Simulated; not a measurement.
Ligand exchange: CH5Cl3Si2 + GeH3(CH3) → CH6Cl2Si2 + GeH2(CH3)Cl

Species: CH5Cl3Si2 `Cl[SiH2]C[SiH](Cl)Cl`, singlet; GeH3(CH3) (methyl germane), singlet; CH6Cl2Si2 `Cl[SiH2]C[SiH2]Cl`, singlet; GeH2(CH3)Cl, singlet. The partners trade Cl for H: Si–Cl and Ge–H bonds give way to Si–H and Ge–Cl.

Shapes, held fixed at every level: PBE0-D4/def2-TZVP. Flexible molecules stand in one conformer, not always the lowest. Programs: an electronic-structure code. Electronic energies: no zero-point or thermal term.

Task: Estimate ΔE of this reaction.

Result: MP2/def2-TZVPP gives ΔE = +25.0 kJ/mol; the levels span +8.6 to +25.9. The median of the levels is +23.2. No measured value is set beside it here. Relativity is left out for Ge. Outer-core shells of Ge are correlated, in sets that cover them unevenly.

```csv
level,kind,ΔE (kJ/mol)
HF/def2-SVP,Hartree–Fock,+11.3
HF/def2-TZVPP,Hartree–Fock,+8.6
r2SCAN-D4/def2-TZVPP,meta-GGA,+25.9
B3LYP-D4/def2-TZVPP,global hybrid,+23.2
wB97M-V/def2-TZVPP,range-separated hybrid,+25.8
CCSD/def2-SVP,coupled cluster or CI,+23.2
MP2/def2-TZVPP,perturbation theory,+25.0
```

Cost: 23 timed runs behind this (inputs of 8 to 11 atoms) took 2.9 s to 1.7 min of wall time each (median 7.5 s), on 2 threads of AMD EPYC 7R13 (where recorded), plus one NVIDIA H100 GPU for 6 of the runs. Some hosts and some GPUs were shared, and the program was a development build.
